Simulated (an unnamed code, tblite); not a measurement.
Removing and adding an electron: `c1cc2sc(-c3cc4sc(-c5cc6sc(-c7cc8sc(-c9cc%10sc(-c%11cc%12sc(-c%13cc%14sc(-c%15cc%16sccc%16s%15)cc%14s%13)cc%12s%11)cc%10s9)cc8s7)cc6s5)cc4s3)cc2s1`. Total charge 0; singlet. Geometry: PBE-D4/def2-SVP. The unnamed code, gas phase; energy differences of separate SCF runs; the oxidised species was run as a doublet alone; the reduced species was run as a doublet alone.

Cartesian coordinates in Å:
```
C 1.311 -2.431 -23.387
C 1.378 -3.453 -22.459
C 1.224 -2.948 -21.136
S 1.208 -3.645 -19.542
C 0.954 -2.058 -18.801
C 0.850 -1.947 -17.367
C 0.895 -2.963 -16.410
C 0.766 -2.453 -15.097
S 0.749 -3.149 -13.501
C 0.544 -1.554 -12.759
C 0.463 -1.434 -11.328
C 0.481 -2.447 -10.364
C 0.391 -1.925 -9.053
S 0.370 -2.609 -7.451
C 0.235 -1.003 -6.719
C 0.172 -0.867 -5.288
C 0.105 -1.869 -4.315
C 0.062 -1.328 -3.009
S -0.022 -1.991 -1.400
C -0.025 -0.372 -0.684
C -0.085 -0.198 0.744
C 0.014 1.001 1.458
C -0.096 0.790 2.850
S -0.055 1.818 4.254
C -0.293 0.433 5.332
C -0.361 0.630 6.756
C -0.436 -0.342 7.760
C -0.491 0.239 9.047
S -0.592 -0.375 10.674
C -0.567 1.264 11.344
C -0.626 1.478 12.767
C -0.774 2.694 13.441
C -0.778 2.517 14.843
S -0.923 3.580 16.215
C -0.795 2.218 17.339
C -0.845 2.460 18.759
C -0.945 3.680 19.427
C -0.964 3.509 20.835
S -1.068 4.575 22.209
C -0.995 3.221 23.309
C -0.896 1.999 22.670
C -0.879 2.166 21.256
S -0.776 1.097 19.886
C -0.650 1.002 16.667
C -0.641 1.176 15.263
S -0.490 0.117 13.890
C -0.494 2.234 10.339
C -0.455 1.652 9.052
S -0.363 2.268 7.427
C -0.389 -0.768 4.620
C -0.277 -0.560 3.227
S -0.319 -1.585 1.819
C 0.043 0.627 -1.660
C 0.094 0.084 -2.962
S 0.186 0.751 -4.568
C 0.211 0.008 -7.684
C 0.301 -0.516 -8.994
S 0.331 0.171 -10.593
C 0.492 -0.539 -13.718
C 0.619 -1.050 -15.030
S 0.643 -0.353 -16.626
C 0.888 -1.044 -19.756
C 1.042 -1.551 -21.072
S 1.062 -0.858 -22.670
H 1.396 -2.511 -24.478
H 1.531 -4.507 -22.725
H 1.018 -4.023 -16.669
H 0.557 -3.512 -10.618
H 0.081 -2.939 -4.559
H 0.168 1.975 0.979
H -0.440 -1.419 7.552
H -0.885 3.656 12.925
H -0.997 4.645 18.906
H -1.031 3.410 24.389
H -0.839 1.039 23.199
H -0.553 0.040 17.187
H -0.457 3.311 10.545
H -0.544 -1.741 5.103
H 0.045 1.698 -1.423
H 0.127 1.073 -7.433
H 0.368 0.521 -13.461
H 0.735 0.012 -19.499
```

The xTB rows come from tblite. Single mean-field runs in def2-SVP are fitted with def2-universal-jkfit.

Estimate orbital energies and vertical ionisation energies and electron affinities at: GFN1-xTB; GFN2-xTB; PBE-D4/def2-SVP; PBE0-D4/def2-SVP.


```
           level  −HOMO (eV)  vertical IE (eV)  −LUMO (eV)  vertical EA (eV)  HOMO–LUMO gap (eV)  IE − EA (eV)
        GFN1-xTB       10.07             11.00        8.83              7.89                1.24          3.12
        GFN2-xTB        9.72             10.61        8.49              7.60                1.22          3.01
 PBE-D4/def2-SVP        4.34              5.30        3.08              2.23                1.26          3.07
PBE0-D4/def2-SVP        5.07              5.74        2.69              2.09                2.38          3.64
```

 Raw xTB energy differences between charge states are shifted by several eV; the methods need an empirical correction for them. Sets without diffuse functions give affinities that are too small.

Wall times with 82 atoms in the input: PBE-D4/def2-SVP single point in the unnamed code (3 runs), 9.5 to 12 s each on one NVIDIA H100 GPU, with 11 threads; PBE0-D4/def2-SVP single point in the unnamed code (3 runs), 10 to 29 s each on one NVIDIA H100 GPU, with 11 threads. They ran on 11 threads of AMD EPYC 7R13, plus one NVIDIA H100 GPU. Each time covers all that its run computed. The hosts were shared with other jobs. The unnamed code was a development build.
